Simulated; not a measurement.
The gradient vanishes at this geometry of Cl3H3HfOSi (charge +1), reached from a start meant as [HfCl3(OSiH3)]+.

```xyz
9

Hf     0.0644     0.9116     1.5268
Cl     2.3379     1.4885     1.6281
Cl    -0.5861    -0.5072     3.2388
Cl    -1.3273     2.7517     1.3155
O      0.0409    -0.1128    -0.2018
Si    -0.0001    -0.9501    -1.6163
H     -1.5120    -1.2841    -1.5991
H      0.7356    -2.2249    -1.5157
H      0.2468    -0.0727    -2.7762
```
Charge +1, spin multiplicity 2.

Problem. A frequency calculation with B3LYP (VWN5)/def2-TZVP with def2 ECPs, unrestricted as run follows. What does it show?

Solution. Minimum. Harmonic wavenumbers (cm⁻¹): 44, 45, 47, 77, 90, 99 (the lowest ones). No other multiplicity that converged ends lower. At this point <S²> = 0.76. Spin–orbit coupling is left out, which matters for heavy atoms.
